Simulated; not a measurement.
Ionisation ladder of francium, from Fr XLVII to Fr LVII. Each ion is in the ground configuration listed by NIST, and IE = E(next ion) - E(this ion). Method: Dirac Kohn-Sham, PBE, spin-unpolarised, spherical densities, point nucleus; open shells are shared between the two j in proportion to 2j + 1; computed with a radial shooting solver on a logarithmic mesh with Libxc functionals.

species	configuration	E (hartree)	IE, Delta-SCF (eV)	-e(HOMO) (eV)	HOMO	<r> HOMO (bohr)	IE, NIST (eV)	kind	error (eV)
Fr XLVII	[Kr] 4d5	-22894.5524	2472.6	2420.6	4d5/2	0.338	2450	theory	+22.6
Fr XLVIII	[Kr] 4d4	-22803.6858	2541.4	2488.9	4d5/2	0.336	2564	theory	-22.6
Fr XLIX	[Kr] 4d3	-22710.2925	2610.7	2557.6	4d5/2	0.334	2631	theory	-20.3
Fr L	[Kr] 4d2	-22614.3527	2680.5	2626.9	4d5/2	0.332	2706	theory	-25.5
Fr LI	[Kr] 4d1	-22515.8474	2750.8	2696.7	4d5/2	0.330	2774	theory	-23.2
Fr LII	[Kr]	-22414.7579	3130.7	3020.0	4p3/2	0.335	3049	theory	+81.7
Fr LIII	[Ar] 3d10 4s2 4p5	-22299.7065	3201.2	3089.5	4p3/2	0.334	3115	theory	+86.2
Fr LIV	[Ar] 3d10 4s2 4p4	-22182.0634	3272.0	3159.3	4p3/2	0.332	3190	theory	+82.0
Fr LV	[Ar] 3d10 4s2 4p3	-22061.8201	3342.9	3229.3	4p3/2	0.331	3257	theory	+85.9
Fr LVI	[Ar] 3d10 4s2 4p2	-21938.9698	3414.0	3299.4	4p3/2	0.329	3556	theory	-142.0
Fr LVII	[Ar] 3d10 4s2 4p1	-21813.5081	3485.1	3369.6	4p3/2	0.328	3635	theory	-149.9

Reference values: NIST Atomic Spectra Database (exp. = measured, semi-emp. = semi-empirical, theory = theoretical value adopted there). The ionisation energy per charge of the ion left behind rises most, in proportion, at Fr LII ([Kr]), from 53.937 to 60.206 eV. Spin polarisation and multiplet splitting are left out, so open shells lie too high by an amount that depends on their filling. Sharing an open shell by 2j + 1 raises it above the true ground level by a part of the spin-orbit splitting, which enters the differences from NIST.

Beside tabulated values, note that spin-unpolarised runs miss the spin-polarisation part of the exchange energy of open shells.

Run times: 12 timed runs behind this took 0.11 to 5.5 s of wall time each (median 0.15 s), on one thread (processor not recorded).
